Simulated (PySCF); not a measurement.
**Simulated absorption spectrum**

Compound: C₇H₆F₆.
SMILES: `C/C(F)=C(\C=C\C(F)(F)F)C(F)F`

Computed with TDDFT wB97X-D/def2-SVPD, vertical, gas phase, core orbitals frozen in the response in PySCF. The structure is a single PBE0-D3(BJ)/def2-SVP conformer in the gas phase; no vibrational or solvent corrections. Torsions of this conformer, `[CH3:1]/[C:2]([F:3])=[C:4](\[CH:5]=[CH:6]\[C:7]([F:8])([F:9])[F:10])[CH:11]([F:12])[F:13]`: C2–C4–C5–C6 -179°, C5–C6–C7–F8 120°, C2–C4–C11–F12 122°.

Computed states:

```
state  E (eV)       f
   S1    5.71   0.757
   S2    7.09  0.0031
   S3    7.11   0.022
   S4    7.18  0.0003
   S5    7.81   0.039
   S6    8.11  0.0016
   S7    8.25  0.0041
   S8    8.30   0.019
   S9    8.55  0.0000
  S10    8.76  0.0003
```

Each state is given a Gaussian of 0.3 eV full width at half maximum, with ε(max) = 2.175×10⁸ f / Δν̃ (Δν̃ the width in cm⁻¹). The width is an assumption, not a result. The curve ends short of the highest state used, and states not computed would add to its high-energy end.

**Question.** Give the broadened spectrum and its maxima.

**Answer.** 
| λ (nm) | ε (L mol⁻¹ cm⁻¹) |
| --- | --- |
| 151.9 | 1436 |
| 153.4 | 1048 |
| 155.0 | 1442 |
| 156.5 | 2481 |
| 158.0 | 3374 |
| 159.5 | 3321 |
| 161.0 | 2370 |
| 162.6 | 1179 |
| 164.1 | 459 |
| 165.6 | 160 |
| 167.1 | 142 |
| 168.6 | 354 |
| 170.2 | 864 |
| 171.7 | 1535 |
| 173.2 | 2125 |
| 174.7 | 2316 |
| 176.2 | 2012 |
| 177.8 | 1365 |
| 179.3 | 767 |
| 180.8 | 355 |
| 182.3 | 137 |
| 183.8 | 44 |
| 185.4 | 11 |
| 186.9 | 3 |
| 188.4 | 1 |
| 189.9 | 0 |
| 191.4 | 0 |
| 193.0 | 0 |
| 194.5 | 0 |
| 196.0 | 1 |
| 197.5 | 4 |
| 199.0 | 19 |
| 200.6 | 83 |
| 202.1 | 292 |
| 203.6 | 886 |
| 205.1 | 2335 |
| 206.6 | 5383 |
| 208.2 | 11395 |
| 209.7 | 20275 |
| 211.2 | 32073 |
| 212.7 | 45322 |
| 214.2 | 57475 |
| 215.8 | 66050 |
| 217.3 | 67899 |
| 218.8 | 63454 |
| 220.3 | 54120 |
| 221.8 | 42282 |
| 223.4 | 29618 |
| 224.9 | 19519 |
| 226.4 | 11908 |
| 227.9 | 6746 |
| 229.4 | 3559 |
| 231.0 | 1670 |
| 232.5 | 768 |
| 234.0 | 332 |
| 235.5 | 135 |

Maxima: 217 nm (5.71 eV), ε about 68000, made up of S1 (100%); 175 nm (7.10 eV), ε about 2300, made up of S2 (12%) and S3 (87%); 159 nm (7.81 eV), ε about 3500, made up of S5 (100%) (ε in L mol⁻¹ cm⁻¹; maxima over ε = 5, shares over 10%). At its high-energy end, 8.16 eV, the curve is still rising (ε about 1400, from S7 and S8).

**Question.** What would ε be at 5.71 eV, the highest of these maxima, with half the width (0.15 eV)?

**Answer.** About 136000 L mol⁻¹ cm⁻¹ against 68100, a factor of about 2.00; a lone state at its own centre would give exactly 2.

**Question.** On this curve, what absorbance would a 10⁻³ mol/L sample give at 222 nm over a 1 cm path?

**Answer.** 222 nm is 5.585 eV, where ε is about 41000 L mol⁻¹ cm⁻¹, so A = ε c l ≈ 41 (Beer–Lambert, with the gas-phase spectrum and the assumed width).

Time: 74 s wall, 2.8 min CPU; peak memory 2.0 GiB. Hardware: 2 threads, AMD EPYC 7B13 (x86_64), no GPU (shared host).
